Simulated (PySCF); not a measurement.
Gas-phase XPS of `[PH2][GeH]1[CH]=CC=[CH]1`, computed

Species: C4H7GeP.
Atom-mapped SMILES: `[PH2:1][GeH:2]1[CH:3]=[CH:4][CH:5]=[CH:6]1`

Method used: delta-SCF UKS SCAN, pcX-2 on the ionised atom, pcseg-1 elsewhere, spin-free X2C in PySCF. Binding energies are ΔSCF values: E(core-ionised, relaxed orbitals) − E(ground state) at a fixed geometry, referred to the vacuum level.

Q: Give the core binding energies atom by atom.

A: 
```
atom(s)                  environment    level  binding energy (eV)  2p1/2 (eV)  above the level's lowest (eV)  count
     P1  three-coordinate phosphorus  P 2p3/2               136.17      137.06                           0.00      1
  C3/C6             alkene CH carbon     C 1s               289.55           –                           0.00      2
  C4/C5             alkene CH carbon     C 1s               290.34           –                          +0.79      2
     P1  three-coordinate phosphorus     P 1s              2149.69           –                           0.00      1
```

Lowest listed C 1s: C3/C6, bonded to C (double bond), H and Ge. Highest, 0.79 eV above it: C4/C5, bonded to C (double bond), C and H. Summing the Pauling electronegativity differences to the bonded atoms, each weighted by its formal bond order, gives -0.89 for the lowest site and -0.35 for the highest.

Q: Which effective nuclear charge Zeff reproduces each element's mean 1s value in the hydrogen-like formula E = 13.606 eV × Zeff²?

A: C (Z = 6): mean 289.9 eV, Zeff = 4.62, Z − Zeff = 1.38; P (Z = 15): mean 2149.7 eV, Zeff = 12.57, Z − Zeff = 2.43. Means run over the listed sites, weighted by atom count.

Q: Give the binding energy of C 1s of C4/C5 in hartree and in kJ/mol.

A: 290.34 eV = 10.6698 Eh = 28014 kJ/mol.

One atom of each set of topologically equivalent atoms was ionised and stands for the set; in this conformer not all members are related by symmetry, and their own values weren't computed. Spin contamination (⟨S²⟩ against 0.75 for a pure doublet) is marked for C 1s of C4/C5 (0.89), which makes this value less certain. Spin–orbit coupling isn't in the SCF: each 2p doublet comes from a relaxed spin-free hole plus a matrix of the shell (mean-field spin–orbit coupling and the ground-state 2p splitting), with 2p3/2 averaged over its two sublevels. 2p1/2 minus 2p3/2 (ligand field included): P 0.89 eV. No level of germanium is listed. Isolated species at its PBE0-D3(BJ)/def2-SVP geometry (one conformer only).

Conformer computed: `[PH2:1][GeH:2]1[CH:3]=[CH:4][CH:5]=[CH:6]1`: H–P1–Ge2–C3 -37°, H–P1–Ge2–C3 56°.

Timing: the PySCF run behind this (13 atoms in its input) took 66 s (wall time) on one thread of Arm Neoverse N1, with a peak memory of 0.58 GiB. The host was shared with other jobs, which can slow a run.
